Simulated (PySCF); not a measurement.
These 3 structures share the formula C8H8FN. Computed with PBE0-D3(BJ)/def2-SVP geometry optimisation, gas phase (PySCF 2.14.0). Energies are electronic, without zero-point or thermal terms, for one conformer each. No frequencies were run at this level. Point groups hold within 0.08 Å.

**Question.** Rank from lowest to highest electronic energy at this level (kcal/mol).
A. `[F:1][CH2:2]/[CH:3]=[N:4]/[c:5]1[cH:6][cH:7][cH:8][cH:9][cH:10]1` with F1–C2–C3–N4 178°, C3–N4–C5–C6 -42°
B. `[CH3:1]/[N:2]=[CH:3]\[c:4]1[cH:5][cH:6][c:7]([F:8])[cH:9][cH:10]1` with N2–C3–C4–C5 -37°
C. `[CH:1]#[C:2][C@@H:3]([CH3:4])[C@@H:5]([F:6])/[CH:7]=[CH:8]/[C:9]#[N:10]` with C2–C3–C5–F6 173°, C3–C5–C7–C8 -123°

**Answer.** B (0.0), A (0.3), C (59.1).

As drawn, the lowest has an aromatic ring and a C=N bond, which the highest lacks; the highest has a C≡N group, a C≡C bond and a C=C bond outside aromatic rings, which the lowest lacks. Neighbours under 2.5 kcal/mol apart (C/N=C\c1ccc(F)cc1 and FC/C=N/c1ccccc1) can change places with a better method, another conformer or zero-point energy.

```json
{"SMILES": "C/N=C\\c1ccc(F)cc1", "E (Eh)": "-463.38429", "E rel (kcal/mol)": "0.0", "dipole (D)": "0.89", "point group": "C1", "A, B, C (MHz)": "3656, 734.5, 634.7"}
{"SMILES": "FC/C=N/c1ccccc1", "E (Eh)": "-463.38374", "E rel (kcal/mol)": "0.3", "dipole (D)": "0.70", "point group": "C1", "A, B, C (MHz)": "4376, 578.3, 524.1"}
{"SMILES": "C#C[C@@H](C)[C@@H](F)/C=C/C#N", "E (Eh)": "-463.29016", "E rel (kcal/mol)": "59.1", "dipole (D)": "4.25", "point group": "C1", "A, B, C (MHz)": "1921, 758.0, 635.6"}
```

Cost: 3 timed runs behind this (PBE0-D3(BJ)/def2-SVP geometry optimisation; inputs of 18 atoms) needed 74 s to 3.4 min of wall time each, on one thread of Arm Neoverse V2 (where recorded). Some hosts were shared with other jobs, which can slow a run.
